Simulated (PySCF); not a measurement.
Trends in electronic spectra. Computed, not measured: PySCF, TDDFT CAM-B3LYP/def2-SVPD, vertical, gas phase, core orbitals frozen in the response. Geometries: GFN2-xTB; one conformer of each isolated species. Triplets are in the Tamm–Dancoff approximation. 'Strongest' means the level of largest summed f among the lowest 8 singlets; it needn't be the same kind of state in each.

Task: Rank by computed lowest singlet excitation energy, lowest first.
A. `C[C@@]1(C(F)F)C[SiH2]1`
B. `FC(F)[C@@H]1CC[SiH2]1`
C. `C=Cc1nncn1C`
D. `F[C@@H]1C[SiH2][C@@H](F)C1`
E. `C=Cn1cc(C)nn1`
F. `CC[C@H](C)S`
G. `c1cnn(C2CC2)n1`
H. `C=C([SiH3])CC(F)F`

Result: C (5.01 eV), E (5.13 eV), F (5.51 eV), G (6.31 eV), A (6.43 eV), H (6.77 eV), B (7.23 eV), D (7.49 eV).

| SMILES | S1 (eV) | T1 (eV) | strongest (eV) | first f ≥ 0.01 (nm) | α (au) | gap (eV) | S1 mainly |
| --- | --- | --- | --- | --- | --- | --- | --- |
| C=Cc1nncn1C | 5.01 | 3.32 | 5.30 | 234 | 80.3 | 7.96 | H-1→L (94%) |
| C=Cn1cc(C)nn1 | 5.13 | 3.67 | 6.29 | 229 | 81.3 | 8.29 | H-1→L (91%) |
| CC[C@H](C)S | 5.51 | 5.08 | 8.09 | 200 | 71.3 | 9.19 | H→L (58%) |
| c1cnn(C2CC2)n1 | 6.31 | 4.78 | 6.31 | 197 | 74.6 | 9.50 | H→L (94%) |
| C[C@@]1(C(F)F)C[SiH2]1 | 6.43 | 4.96 | 6.43 | 193 | 75.8 | 9.26 | H→L (95%) |
| C=C([SiH3])CC(F)F | 6.77 | 4.25 | 6.97 | 178 | 76.7 | 9.79 | H-1→L (95%) |
| FC(F)[C@@H]1CC[SiH2]1 | 7.23 | 6.52 | 7.45 | 171 | 72.7 | 10.50 | H-1→L (86%) |
| F[C@@H]1C[SiH2][C@@H](F)C1 | 7.49 | 6.94 | 8.26 | 165 | 71.6 | 10.80 | H→L (66%) |

H and L stand for HOMO and LUMO.

Mean S1 by what the SMILES shows (count): single bonds only 6.67 eV (4); an aromatic ring 5.48 eV (3).

Cost: 8 timed runs behind this (TDDFT CAM-B3LYP/def2-SVPD; inputs of 15 atoms) needed 26 s to 2.2 min of wall time each (median 89 s), on one thread of various AMD EPYC and Arm Neoverse processors (where recorded). Some hosts were shared with other jobs.
